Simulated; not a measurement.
The numbers below are computed, except where a source is named.
Q: Neutral radon, [Rn]. Code: a radial shooting solver on a logarithmic mesh with Libxc functionals. Model: non-relativistic Kohn-Sham, r2SCAN, spin-polarised, spherical densities, point nucleus; meta-GGA in the generalised Kohn-Sham scheme. Every spin shell is full or empty, so the densities are truly spherical. Functionals are evaluated on that one density, not self-consistently. Rank these orbital-free kinetic functionals by their error against the exact value of the orbitals, and give that value: Thomas-Fermi, von Weizsacker, TF + vW, TF + vW/5, LC94, APBEK, Perdew 92, Pearson, PG1, DePristo-Kress, Ernzerhof.

A: Exact: 21866.5 hartree. From best to worst, with 100 (|E| - |E exact|)/|E exact| (equal figures are ties): LC94 +0.05, APBEK +0.07, DePristo-Kress -0.18, Ernzerhof -0.45, Perdew 92 -0.64, Pearson -0.79, TF + vW/5 +2.42, Thomas-Fermi -4.49, PG1 +12.08, TF + vW +30.07, von Weizsacker -65.44.

Timing: the run behind this took 0.32 s of wall time on one thread (processor not recorded).
